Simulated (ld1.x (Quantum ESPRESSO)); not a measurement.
## Scattering properties, PAW potential for francium

Fr (Z = 87), PAW, made with ld1.x (Quantum ESPRESSO) 7.5 (PBEsol, scalar-relativistic). Core [Xe] 4f14 5d10 6s2, reference 6p6 6d0 7s0.75 7p0.25. Waves: 7s (bound): rcut 4.05, rcutus 4.45 bohr; 7s channel at 1.45 Ry: rcut 4.05, rcutus 4.45 bohr; 6p (bound): rcut 3.25, rcutus 3.40 bohr; 7p (bound): rcut 3.25, rcutus 3.40 bohr; 6d (bound, empty): rcut 3.40, rcutus 4.70 bohr; 6d channel at 0.85 Ry: rcut 3.40, rcutus 4.70 bohr; 5f channel at 0.25 Ry: rcut 3.20, rcutus 4.45 bohr. Local part: all-electron potential smoothed inside 4.55 bohr (lloc = -1). Core correction: Bessel-smoothed model core inside 3.78 bohr. Augmentation charge: BESSEL, radius 2.90 bohr.

The phase is arctan(r·u′/u) with u = r·R(r), unwrapped; energies in Ry, scanned from -3 to 5 Ry. A pole is an energy at which the radial function vanishes at the test radius. The pseudo phase is shifted by a multiple of π to meet the all-electron one at the reference energy, and phase errors are pseudo minus all-electron; the curves can meet again beyond the range given. Levels narrower than the energy grid can be missing from the lists of poles. Where the grid stepped over a known ghost or core level, its pole and its step of π were put in at the level’s energy.

| channel | radius (bohr) | reference energy (Ry) | poles, all-electron | poles, pseudo | unbroken range about the reference energy with phases within 0.05 rad | phase error 1 Ry above the reference energy (rad) |
| --- | --- | --- | --- | --- | --- | --- |
| s | 5.09 | -0.17 | -2.13, 0.33, 2.72 | -0.64, -0.13, 0.40, 2.90 | -0.2 to -0.2 | -3.114 |
| p | 5.09 | -0.06 | -0.91, 0.94, 3.57 | -0.85, 1.00, 4.03 | not even at the reference energy | +0.017 |
| d | 5.09 | -0.03 | 0.26, 2.04, 4.93 | 0.29, 2.09 | not even at the reference energy | -0.074 |
| f | 5.09 | 0.25 | 0.59, 1.69, 3.86 | 0.72, 2.94 | not even at the reference energy | +2.362 |

A Bessel basis up to 400 Ry misses an occupied level by 0.06 Ry, so cutoffs and ghosts were not judged. Its overlap operator is not positive definite in a basis up to 400 Ry (lowest eigenvalue s -0.73), so the file is unfit for use: the generalised eigenproblem breaks down once the basis is large enough, and its test numbers describe a broken file. The potential misses its own reference levels by up to 0.8 eV.

Phases in the f channel:

| E (Ry) | all-electron | pseudo |
| --- | --- | --- |
| -3.00 | 1.462 | 1.462 |
| -2.52 | 1.452 | 1.453 |
| -2.04 | 1.441 | 1.442 |
| -1.56 | 1.425 | 1.426 |
| -1.08 | 1.401 | 1.402 |
| -0.60 | 1.359 | 1.363 |
| -0.12 | 1.258 | 1.270 |
| 0.36 | -0.096 | 0.351 |
| 0.84 | -2.043 | -1.668 |
| 1.32 | -4.542 | -2.320 |
| 1.80 | -4.743 | -4.396 |
| 2.28 | -4.925 | -4.617 |
| 2.76 | -7.188 | -4.692 |
| 3.24 | -7.746 | -4.741 |
| 3.72 | -7.836 | -4.789 |
| 4.20 | -7.894 | -4.864 |
| 4.68 | -7.975 | -5.103 |

Timing: the run behind this took 6.3 s of wall time on one thread (processor not recorded).
